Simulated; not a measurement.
Md, configuration [Rn] 5f13 7s2 (the NIST ground configuration). Calculated with a radial shooting solver on a logarithmic mesh with Libxc functionals: Dirac Kohn-Sham, PBE, spin-unpolarised, spherical densities, finite nucleus; open shells fill j = l - 1/2 first; Fermi nuclear charge, rms radius 5.89 fm (estimated from 0.836 A^(1/3) + 0.57 fm).

Spin-orbit splittings of the eigenvalues, e(l+1/2) - e(l-1/2), with zeta = 2 splitting/(2l+1) and mean radii in bohr:

shell,occ.,splitting (eV),zeta (eV),<r> j=l-1/2,<r> j=l+1/2
2p,6,6158,4106,0.03877,0.05031
3p,6,1453,968.8,0.1188,0.1394
3d,10,277.0,110.8,0.1196,0.1255
4p,6,396.2,264.2,0.2712,0.3103
4d,10,69.94,27.98,0.3037,0.3148
4f,14,19.54,5.584,0.2970,0.3023
5p,6,103.4,68.95,0.5726,0.6547
5d,10,15.24,6.094,0.7142,0.7422
5f,13,2.136,0.6104,1.070,1.120
6p,6,15.49,10.33,1.376,1.676

Cost: the run behind this needed 0.25 s on one thread of Intel Xeon Platinum 8488C. The host was shared with other jobs, which can slow a run.
